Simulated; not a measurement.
Reactions of `B[SiH]1OP1`.

Program: an electronic-structure code. Geometries: PBE0-D4/def2-TZVP. ΔE: electronic, gas phase. CCSD(T)/CBS is the MP2 limit (def2-TZVPP, def2-QZVPP) plus CCSD(T) − MP2 in def2-TZVPP, frozen cores. This one scheme is used for every species, atoms too. Functionals use def2-TZVPP. No spin–orbit coupling; open shells (•) take unrestricted orbitals. Spin–orbit coupling would lower the free atoms: a little for B, O, Si. Each species was taken in one conformer, which may not be the lowest. Close contacts that the SMILES don't draw, and that count in the energies: O···B 1.76 Å in `BC(C)CO`.

```
                                                  reaction  PBE0-D4 (kJ/mol)  CCSD/CBS(def2) (kJ/mol)  PBE-D4 (kJ/mol)
              `B[SiH]1OP1` + `OCO` → `BOCO` + `O1[SiH2]P1`              -131                     -146             -122
      `B[SiH]1OP1` + `CB(C)Cl` → `O1[SiH2]P1` + `BCB(C)Cl`               -11                      -22               -2
          `B[SiH]1OP1` + `CCCO` → `BC(C)CO` + `O1[SiH2]P1`                -1                       -4                4
        `B[SiH]1OP1` + `CC(N)F` → `BNC(C)F` + `O1[SiH2]P1`              -133                     -146             -125
                    `B[SiH]1OP1` + H₂ → `O1[SiH2]P1` + BH₃                -4                      -25               11
              `B[SiH]1OP1` + `SBS` → `BSBS` + `O1[SiH2]P1`               -73                      -84              -65
          `B[SiH]1OP1` + `C=CCN` → `BNCC=C` + `O1[SiH2]P1`              -159                     -169             -152
                  `B[SiH]1OP1` → B• + 4 H• + O• + P• + Si•              2546                     2491             2610
`B[SiH]1OP1` + `N[SiH]1CN1` → `BN[SiH]1CN1` + `O1[SiH2]P1`              -132                     -143             -124
```

Question: Give the CCSD(T)/CBS values in the same order. (Estimate.)

Answer: Computed: -142, -19, -5, -143, -16, -82, -166, 2542, -141 kJ/mol.

Largest T1 diagnostic: 0.021, for `B[SiH]1OP1`.

Wall-clock times of runs on species here (2 to 14 atoms): PBE-D4/def2-TZVPP single point (18 runs), 0.1 to 7.5 s each on 2 to 4 threads; CCSD(T)/def2-QZVPP single point (3 runs), 0.15 to 4.6 s each on 2 threads, plus one NVIDIA H100 GPU for one of the runs; MP2/def2-QZVPP single point (15 runs), 8 to 39 s each on 2 to 4 threads; PBE0-D4/def2-TZVP vibrational analysis (14 runs), 0.15 s to 2.8 min each on 2 to 4 threads. They ran on various AMD EPYC, Arm Neoverse and Intel Xeon processors (where recorded). Some hosts and some GPUs were shared, so the times are rough. The program was a development build.
